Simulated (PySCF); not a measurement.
# Spinor energies of At (astatine, neutral)

Start: [Xe] 4f14 5d10 6s2 6p5; 6p1/2 filled at m_j = -1/2, +1/2; 6p3/2 filled at m_j = -1/2, +1/2, +3/2. Calculated with PySCF 2.14 in x2c-TZVPPall-2c with one added diffuse shell each of s, p, d, f type (12s12p10d4f, 126 functions): generalised Hartree-Fock with the X2C-1e Hamiltonian and a Gaussian nucleus; spin-orbit coupling (SO) screened by Boettger's factors.

```json
{"spinor shell": "1s1/2", "electrons": "2", "ε, screened SO (eV)": "-96240.4", "weight of nominal j (screened SO)": "1.000", "rms radius, screened SO (bohr)": "0.0172"}
{"spinor shell": "2s1/2", "electrons": "2", "ε, screened SO (eV)": "-17606.3", "weight of nominal j (screened SO)": "1.000", "rms radius, screened SO (bohr)": "0.0694"}
{"spinor shell": "2p1/2", "electrons": "2", "ε, screened SO (eV)": "-16905.9", "weight of nominal j (screened SO)": "1.000", "rms radius, screened SO (bohr)": "0.0585"}
{"spinor shell": "2p3/2", "electrons": "4", "ε, screened SO (eV)": "-14301.8", "weight of nominal j (screened SO)": "1.000", "rms radius, screened SO (bohr)": "0.0672"}
{"spinor shell": "3s1/2", "electrons": "2", "ε, screened SO (eV)": "-4370.9", "weight of nominal j (screened SO)": "1.000", "rms radius, screened SO (bohr)": "0.177"}
{"spinor shell": "3p1/2", "electrons": "2", "ε, screened SO (eV)": "-4054.9", "weight of nominal j (screened SO)": "1.000", "rms radius, screened SO (bohr)": "0.169"}
{"spinor shell": "3p3/2", "electrons": "4", "ε, screened SO (eV)": "-3460.1", "weight of nominal j (screened SO)": "1.000", "rms radius, screened SO (bohr)": "0.186"}
{"spinor shell": "3d3/2", "electrons": "4", "ε, screened SO (eV)": "-2951.5", "weight of nominal j (screened SO)": "1.000", "rms radius, screened SO (bohr)": "0.163"}
{"spinor shell": "3d5/2", "electrons": "6", "ε, screened SO (eV)": "-2826.7", "weight of nominal j (screened SO)": "1.000", "rms radius, screened SO (bohr)": "0.167"}
{"spinor shell": "4s1/2", "electrons": "2", "ε, screened SO (eV)": "-1070.4", "weight of nominal j (screened SO)": "1.000", "rms radius, screened SO (bohr)": "0.386"}
{"spinor shell": "4p1/2", "electrons": "2", "ε, screened SO (eV)": "-930.68", "weight of nominal j (screened SO)": "1.000", "rms radius, screened SO (bohr)": "0.388"}
{"spinor shell": "4p3/2", "electrons": "4", "ε, screened SO (eV)": "-780.06", "weight of nominal j (screened SO)": "1.000", "rms radius, screened SO (bohr)": "0.423"}
{"spinor shell": "4d3/2", "electrons": "4", "ε, screened SO (eV)": "-553.40", "weight of nominal j (screened SO)": "1.000", "rms radius, screened SO (bohr)": "0.429"}
{"spinor shell": "4d5/2", "electrons": "6", "ε, screened SO (eV)": "-524.53", "weight of nominal j (screened SO)": "1.000", "rms radius, screened SO (bohr)": "0.440"}
{"spinor shell": "4f5/2", "electrons": "6", "ε, screened SO (eV)": "-226.44", "weight of nominal j (screened SO)": "1.000", "rms radius, screened SO (bohr)": "0.452"}
{"spinor shell": "5s1/2", "electrons": "2", "ε, screened SO (eV)": "-212.25", "weight of nominal j (screened SO)": "1.000", "rms radius, screened SO (bohr)": "0.843"}
{"spinor shell": "5p1/2", "electrons": "2", "ε, screened SO (eV)": "-159.97", "weight of nominal j (screened SO)": "1.000", "rms radius, screened SO (bohr)": "0.897"}
{"spinor shell": "5p3/2", "electrons": "4", "ε, screened SO (eV)": "-129.35", "weight of nominal j (screened SO)": "1.000", "rms radius, screened SO (bohr)": "0.979"}
{"spinor shell": "5d3/2", "electrons": "4", "ε, screened SO (eV)": "-52.022", "weight of nominal j (screened SO)": "1.000", "rms radius, screened SO (bohr)": "1.18"}
{"spinor shell": "5d5/2", "electrons": "6", "ε, screened SO (eV)": "-47.640", "weight of nominal j (screened SO)": "1.000", "rms radius, screened SO (bohr)": "1.22"}
{"spinor shell": "6s1/2", "electrons": "2", "ε, screened SO (eV)": "-25.410", "weight of nominal j (screened SO)": "1.000", "rms radius, screened SO (bohr)": "2.14"}
{"spinor shell": "6p1/2", "electrons": "2", "ε, screened SO (eV)": "-12.700", "weight of nominal j (screened SO)": "0.987", "rms radius, screened SO (bohr)": "2.57"}
{"spinor shell": "6p3/2", "electrons": "3", "ε, screened SO (eV)": "-9.237", "weight of nominal j (screened SO)": "0.991", "rms radius, screened SO (bohr)": "2.95"}
```

Problem. Where does 4f7/2 lie, and what is the 4f spin-orbit splitting (screened SO)?

Solution. At -219.93 eV, 6.510 eV above 4f5/2.

```json
{"quantity": "E (hartree)", "screened SO": "-22897.88731"}
{"quantity": "M_J", "screened SO": "3/2"}
{"quantity": "⟨J²⟩", "screened SO": "3.763"}
{"quantity": "⟨L²⟩", "screened SO": "2.293"}
{"quantity": "⟨S²⟩", "screened SO": "1.042"}
```

Each row is a mean over spinors that exchange with the open shell spreads, by up to 1.975 eV (6s1/2).

Breit and QED terms are absent; they matter most for the inner s and p1/2 levels.

Densities and radii are taken from the X2C orbitals without a picture-change correction, which distorts them close to the nucleus.

Timing: the PySCF run behind this needed 3.2 s on 4 threads of Arm Neoverse V2. The host was shared with other jobs. Work shared with other runs, such as the integrals, isn't counted.
